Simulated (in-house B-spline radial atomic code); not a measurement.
Settings and results of a run for Fr+ (with a hole in an inner shell). Method: Dirac-Kohn-Sham PBE0, spherical fractional occupations, Fermi nucleus of rms radius 5.6951 fm. Calculated with a radial B-spline atomic code at the basis-set limit.

In the input, a minus or plus after the letter marks the j = l - 1/2 or j = l + 1/2 subshell.

Command:
```bash
python run_scf.py task.json out
```
Settings (nuclear radius in fm, mass in u):
```
Z                87
configuration    1s2 2s2 2p6 3s2 3p6 3d10 4s2 4p6 4d-4 4d+5 4f14 5s2 5p6 5d10 6s2 6p6 7s1
hamiltonian      dirac
method           pbe0
spin_polarised   False
nucleus          fermi
rms_radius       5.6951
atomic_mass      223.01973
speed_of_light   137.035999084
```

Output (hartree, bohr):
```
 radial grid: 80 intervals, B-splines of order 8, outer radius 60 bohr

 iter        energy (Eh)    residual
    1      -24294.048860    1.23e+00
    2      -24295.773691    1.08e-01
    3      -24296.141230    3.34e-02
    4      -24296.166933    1.47e-02
    5      -24296.169565    3.42e-03
    6      -24296.169940    7.03e-04
    7      -24296.169953    8.98e-05
    8      -24296.169953    3.45e-05
    9      -24296.169953    3.70e-06
   10      -24296.169953    3.79e-07

 total energy                    -24296.16995
 kinetic                           28925.2079
 electron-nucleus                 -61916.4637
 Hartree                            9124.1446
 exact exchange                     -104.6390
 exchange-correlation               -324.4198

 first-order corrections (not in the total)
   Gaunt                            34.2956
   retardation                      -3.6298
   frequency dependence             -0.7534
   self-energy                      26.7588
   Uehling                          -6.1477
   Wichmann-Kroll                    0.3059
   recoil                            0.0349

 orbital      occ     eigenvalue          <r>       <r^2>       <1/r>       <r^4>     <1/r^2>       r_max    small
 1s1/2      2.000     -3723.7077    0.0148045 0.000305764     111.265 2.62775e-07     32487.1    0.008955  1.12e-01
 2s1/2      2.000      -683.4917    0.0614775  0.00454456     27.8208 3.66365e-05     4926.44     0.05276  2.61e-02
 2p1/2      2.000      -657.9713    0.0501254  0.00316665     27.7741 2.12919e-05      1563.8     0.03817  2.62e-02
 2p3/2      4.000      -551.0240    0.0596694  0.00433798     21.3627 3.69681e-05     625.735     0.04646  2.26e-02
 3s1/2      2.000      -170.3514     0.159773   0.0293618     10.1796  0.00130788     1150.77      0.1485  8.88e-03
 3p1/2      2.000      -158.7190     0.150562   0.0265298     10.0892  0.00112118     376.073       0.138  8.83e-03
 3p3/2      4.000      -134.3661     0.167811   0.0327283     8.40433  0.00167847     152.925      0.1545  7.79e-03
 3d3/2      4.000      -115.5059     0.145257   0.0247631     8.30173  0.00108145     86.6893      0.1194  7.67e-03
 3d5/2      6.000      -110.4286     0.150437   0.0264328      7.9423  0.00121728     77.7443      0.1239  7.40e-03
 4s1/2      2.000       -42.5144     0.349157    0.137706     4.35454    0.027215     307.653      0.3318  3.15e-03
 4p1/2      2.000       -37.3512     0.348578    0.138342     4.24671   0.0281203      99.308      0.3284  3.06e-03
 4p3/2      4.000       -31.1018     0.383168    0.166773     3.67267   0.0406913     40.9402      0.3608  2.66e-03
 4d3/2      4.000       -22.7462     0.382637      0.1688     3.48719   0.0442147     22.0837      0.3499  2.46e-03
 4d5/2      5.000       -21.4841     0.393529     0.17832     3.36064   0.0492472     19.8028      0.3596  2.36e-03
 4f5/2      6.000       -10.6056     0.389506    0.178673     3.07134   0.0582893      11.505      0.3108  2.01e-03
 4f7/2      8.000       -10.2980     0.394983    0.183616     3.02452    0.061485     11.1239       0.315  1.97e-03
 5s1/2      2.000        -9.1946     0.743062    0.617255     1.89314    0.537258     74.3976      0.7001  9.52e-04
 5p1/2      2.000        -7.2440     0.778952    0.681535     1.78279    0.668508     22.7772      0.7247  8.66e-04
 5p3/2      4.000        -5.8632     0.857175    0.825022     1.57286    0.981772     9.51719      0.7947  7.37e-04
 5d3/2      4.000        -2.9820     0.985408     1.10588     1.34191     1.88849     4.32971       0.875  5.58e-04
 5d5/2      6.000        -2.7791      1.01578     1.17536     1.29551     2.13822     3.87596      0.8999  5.29e-04
 6s1/2      2.000        -1.5602      1.70083      3.2346    0.771984      15.162     13.7389       1.543  2.10e-04
 6p1/2      2.000        -1.0213      1.92682     4.17738    0.674497     26.1523     3.63442       1.707  1.63e-04
 6p3/2      4.000        -0.8139      2.16468     5.27719    0.590762     42.0578     1.48819       1.905  1.29e-04
 7s1/2      1.000        -0.2777      4.41865     21.8325    0.283176     698.093     1.76848       3.929  3.11e-05
```

Time taken, with all properties: 1.5 s on 1 thread of Arm Neoverse V2, on a shared host.

For the Dirac Hamiltonian the kinetic term is c α·p + (β - 1)c².

Caution: exact exchange at fractional occupations of open shells leaves self-interaction of up to several eV.
